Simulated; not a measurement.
Start from `C[Se]B(F)F` and change one element to get `C[Se][In]([F])[F]`.

PBE0-D4/def2-TZVP geometries, multiplicity 1. Each molecule was computed in one conformer, which needn't be the lowest.

Elements past krypton have def2 core potentials. Scalar relativity is left out up to krypton.

```csv
property,`C[Se]B(F)F`
LUMO energy (ωB97M-V/def2-TZVPP) / eV,1.73
HOMO–LUMO gap (B3LYP/def2-TZVPP) / eV,6.78
HOMO energy (PBE/def2-TZVPP) / eV,-6.13
HOMO–LUMO gap (PBE/def2-TZVPP) / eV,5.23
LUMO energy (PBE0/def2-TZVPP) / eV,0.00
HOMO–LUMO gap (ωB97M-V/def2-TZVPP) / eV,11.16
```

(1) What does the change do to each property? (Estimate.)

Answers

(1) The program gave:
| property | `C[Se][In]([F])[F]` | shift |
| --- | --- | --- |
| LUMO energy (ωB97M-V/def2-TZVPP) / eV | -0.57 | -2.30 |
| HOMO–LUMO gap (B3LYP/def2-TZVPP) / eV | 4.57 | -2.21 |
| HOMO energy (PBE/def2-TZVPP) / eV | -6.41 | -0.28 |
| HOMO–LUMO gap (PBE/def2-TZVPP) / eV | 3.10 | -2.13 |
| LUMO energy (PBE0/def2-TZVPP) / eV | -2.45 | -2.45 |
| HOMO–LUMO gap (ωB97M-V/def2-TZVPP) / eV | 9.13 | -2.03 |

With PBE0 the HOMO falls by 0.27 eV and the LUMO falls by 2.45 eV, so the gap narrows by about 2.18 eV. PBE moves the HOMO by -0.28 eV and ωB97M-V by -0.27 eV.

B3LYP here is the variant with VWN-RPA as its local correlation; programs differ in this.

Spin–orbit coupling is left out; it splits and shifts lone-pair levels of the heavy atoms by tenths of an eV.

Positive LUMOs are unbound, so they and the gaps depend on the basis.

Wall-clock times of runs on species here (8 atoms): PBE0-D4/def2-TZVPP single point (2 runs), 2.3 to 3.1 s each; B97M-V/def2-TZVPP single point (2 runs), 7.5 to 9.5 s each; wB97M-V/def2-TZVPP single point (2 runs), 9 to 12 s each; PBE0-D4/def2-TZVP relaxation (2 runs), 24 to 72 s each; PBE0-D4/def2-TZVP vibrational analysis (2 runs), 1.8 to 2.2 min each. They ran on 4 threads of Arm Neoverse V1 or Arm Neoverse V2. The hosts were shared, and the program was a development build.
